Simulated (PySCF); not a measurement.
Screening by computed properties: pick the candidate that meets the target.

All species are isolated and taken at one optimised geometry (atoms past krypton carry core potentials, spin–orbit coupling is left out); the electronic structure was computed with PySCF and density fitting.

Dipoles, sizes and rotational constants follow the conformer. The torsions of the flexible species, by atom-mapped SMILES:
- `[BH2:1][O:2][BH:3][NH:4][SiH3:5]`: B1–O2–B3–N4 99°, O2–B3–N4–Si5 177°
- `[F:1][C:2]([F:3])([F:4])[CH:5]([Cl:6])[Cl:7]`: F1–C2–C5–Cl6 -62°
- `[O:1]=[S:2](=[O:3])([OH:4])[c:5]1[cH:6][n:7][cH:8][cH:9][n:10]1`: O1–S2–C5–C6 -18°, H–O4–S2–O1 178°
- `[O:1]=[CH:2][c:3]1[cH:4][cH:5][cH:6][c:7]([F:8])[cH:9]1`: O1–C2–C3–C4 0°

Problem. Wanted: HOMO–LUMO gap between 9.1 eV and 9.5 eV (wB97X-D/def2-SVPD) and static isotropic polarisability above 73 au (wB97X-D/def2-SVPD), at PBE0-D3(BJ)/def2-SVP geometries. Which candidate meets both?
A. `Clc1ccsc1`
B. `O=Cc1cccc(F)c1`
C. `C[CH2][Sb]([CH3])[CH3]`
D. `FC(F)(F)C(Cl)Cl`
E. `[H][Sn]([H])([CH3])[O]C`
F. `O=S(=O)(O)C1=NC=CN=C1`
G. `BOBN[SiH3]`

Solution. F. Computed values:
| species | HOMO–LUMO gap | static isotropic polarisability |
| --- | --- | --- |
| O=Cc1cccc(F)c1 | 8.99 eV | 84.3 au |
| O=S(=O)(O)C1=NC=CN=C1 | 9.25 eV | 87.6 au |
| Clc1ccsc1 | 9.71 eV | 76.1 au |
| C[CH2][Sb]([CH3])[CH3] | 9.85 eV | 97.0 au |
| [H][Sn]([H])([CH3])[O]C | 10.74 eV | 70.8 au |
| BOBN[SiH3] | 11.18 eV | 69.1 au |
| FC(F)(F)C(Cl)Cl | 12.41 eV | 54.7 au |

Problem. Wanted: lowest triplet excitation (Tamm–Dancoff) above 5.6 eV (TDA wB97X-D/def2-SVPD) and vertical ionisation energy above 10.3 eV (ΔSCF wB97X-D/def2-SVPD), at PBE0-D3(BJ)/def2-SVP geometries. Which candidate meets both?
A. `[O](C)[SnH2][CH3]`
B. `s1ccc(c1)Cl`
C. `C[CH2][Sb]([CH3])[CH3]`
D. `FC(F)(F)C(Cl)Cl`
E. `O(BN[SiH3])B`
F. `O=S(=O)(O)C1=NC=CN=C1`

Solution. D. Computed values:
```
               species  lowest triplet excitation (Tamm–Dancoff)  vertical ionisation energy
 O=S(=O)(O)C1=NC=CN=C1                                   3.45 eV                    10.41 eV
           s1ccc(c1)Cl                                   3.80 eV                     9.04 eV
C[CH2][Sb]([CH3])[CH3]                                   4.77 eV                     8.32 eV
          O(BN[SiH3])B                                   5.52 eV                    10.11 eV
     [O](C)[SnH2][CH3]                                   5.67 eV                     9.50 eV
       FC(F)(F)C(Cl)Cl                                   6.49 eV                    11.89 eV
```

Problem. Wanted: lowest singlet excitation above 6.6 eV (TDDFT wB97X-D/def2-SVPD) and electronic spatial extent ⟨r²⟩ about the centre of nuclear charge below 1400 bohr² (wB97X-D/def2-SVPD), at PBE0-D3(BJ)/def2-SVP geometries. Which candidate meets both?
A. `Clc1ccsc1`
B. `FC(F)(F)C(Cl)Cl`
C. `O=S(=O)(O)c1cnccn1`
D. `c1c(cccc1C=O)F`
E. `BOBN[SiH3]`

Solution. B. Computed values:
```
           species  lowest singlet excitation  electronic spatial extent ⟨r²⟩ about the centre of nuclear charge
    c1c(cccc1C=O)F                    3.87 eV                                                         1223 bohr²
O=S(=O)(O)c1cnccn1                    4.08 eV                                                         1496 bohr²
         Clc1ccsc1                    5.61 eV                                                          857 bohr²
        BOBN[SiH3]                    5.97 eV                                                          841 bohr²
   FC(F)(F)C(Cl)Cl                    7.22 eV                                                          967 bohr²
```

Problem. Wanted: smallest rotational constant above 1.2 GHz (PBE0-D3(BJ)/def2-SVP) and HOMO energy below -9.7 eV (wB97X-D/def2-SVPD), at PBE0-D3(BJ)/def2-SVP geometries. Which candidate meets both?
A. `Clc1ccsc1`
B. `c1c(cccc1C=O)F`
C. `BOBN[SiH3]`
D. `FC(F)(F)C(Cl)Cl`
E. `O=S(=O)(O)c1cnccn1`

Solution. C. Computed values:
| species | smallest rotational constant | HOMO energy |
| --- | --- | --- |
| O=S(=O)(O)c1cnccn1 | 0.759 GHz | -10.14 eV |
| c1c(cccc1C=O)F | 0.857 GHz | -9.46 eV |
| FC(F)(F)C(Cl)Cl | 1.136 GHz | -11.29 eV |
| Clc1ccsc1 | 1.243 GHz | -8.82 eV |
| BOBN[SiH3] | 1.396 GHz | -9.87 eV |

Wall-clock times: TDDFT wB97X-D/def2-SVPD (7 runs, 8 to 16 atoms), 58 s to 5 min each; PBE0-D3(BJ)/def2-SVP geometry optimisation (5 runs, 8 to 14 atoms), 28 s to 2.7 min each. They ran on one thread of Arm Neoverse V1 (where recorded). This isn't a like-for-like benchmark. Some hosts were shared, so the times are rough.
